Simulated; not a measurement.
Program: an electronic-structure code. Geometries: PBE0-D4/def2-TZVP. ΔE: electronic, gas phase. CCSD(T)/CBS adds triple-zeta CCSD(T) − MP2 to the extrapolated MP2 energy (def2 sets, frozen cores). DFT in def2-TZVPP. B3LYP here is the variant with VWN-RPA as its local correlation; programs differ in this. Each species was taken in one conformer, which may not be the lowest.

Reaction (ligand exchange at a B–O bond): `BOC(F)Cl` + `N[SiH]([SiH3])S` → `BN[SiH]([SiH3])S` + `OC(F)Cl`

```json
{"level": "PBE-D4", "ΔE (kcal/mol)": "-6.3", "difference from CCSD(T)/CBS": "-1.6"}
{"level": "r2SCAN-D4", "ΔE (kcal/mol)": "-5.4", "difference from CCSD(T)/CBS": "-0.7"}
{"level": "PBE0-D4", "ΔE (kcal/mol)": "-6.0", "difference from CCSD(T)/CBS": "-1.3"}
{"level": "B3LYP-D4", "ΔE (kcal/mol)": "-4.8", "difference from CCSD(T)/CBS": "-0.1"}
{"level": "PBE", "ΔE (kcal/mol)": "-5.7", "difference from CCSD(T)/CBS": "-1.0"}
{"level": "r2SCAN", "ΔE (kcal/mol)": "-5.3", "difference from CCSD(T)/CBS": "-0.6"}
{"level": "HF/def2-TZVPP", "ΔE (kcal/mol)": "-1.9", "difference from CCSD(T)/CBS": "2.8"}
{"level": "SCS-MP2/def2-TZVPP", "ΔE (kcal/mol)": "-4.4", "difference from CCSD(T)/CBS": "0.3"}
{"level": "CCSD/def2-TZVPP", "ΔE (kcal/mol)": "-4.4", "difference from CCSD(T)/CBS": "0.3"}
{"level": "CCSD(T)/def2-TZVPP", "ΔE (kcal/mol)": "-4.9", "difference from CCSD(T)/CBS": "-0.2"}
{"level": "HF/def2-QZVPP", "ΔE (kcal/mol)": "-1.5", "difference from CCSD(T)/CBS": "3.2"}
{"level": "MP2/def2-QZVPP", "ΔE (kcal/mol)": "-4.9", "difference from CCSD(T)/CBS": "-0.2"}
{"level": "SCS-MP2/def2-QZVPP", "ΔE (kcal/mol)": "-4.1", "difference from CCSD(T)/CBS": "0.6"}
{"level": "HF/CBS(def2)", "ΔE (kcal/mol)": "-1.5", "difference from CCSD(T)/CBS": "3.2"}
{"level": "MP2/CBS(def2)", "ΔE (kcal/mol)": "-4.9", "difference from CCSD(T)/CBS": "-0.2"}
{"level": "CCSD/CBS(def2)", "ΔE (kcal/mol)": "-4.2", "difference from CCSD(T)/CBS": "0.5"}
{"level": "CCSD(T)/CBS", "ΔE (kcal/mol)": "-4.7", "difference from CCSD(T)/CBS": "0"}
```

Largest T1 diagnostic among the species: 0.013.

The D4 term adds −0.9 kcal/mol with B3LYP and −0.5 kcal/mol with PBE0; it sums over pairs of atoms, weighted by their polarisabilities, and B3LYP, whose exchange is more repulsive, gets the larger term. In def2-TZVPP, CCSD(T) changes the Hartree–Fock value by −3.0 kcal/mol (the triples alone add −0.5 kcal/mol) and MP2 changes it by −3.2 kcal/mol.

CCSD(T)/CBS has its own doubt, a few kJ/mol and more with outer-core shells, so smaller differences from it don't rank the levels.

Wall-clock times of runs on species here (6 to 13 atoms): PBE-D4/def2-TZVPP single point (4 runs), 1.5 to 3.5 s each; PBE0-D4/def2-TZVPP single point (4 runs), 1.7 to 4.3 s each; B3LYP-D4/def2-TZVPP single point (4 runs), 2.1 to 6.5 s each; MP2/def2-QZVPP single point (4 runs), 8.5 to 30 s each; CCSD(T)/def2-TZVPP single point (4 runs), 29 s to 3.9 min each; PBE0-D4/def2-TZVP vibrational analysis (3 runs), 47 s to 2.7 min each. They ran on 2 to 4 threads of various Arm Neoverse and Intel Xeon processors. The hosts were shared, so the times are rough. The program was a development build.
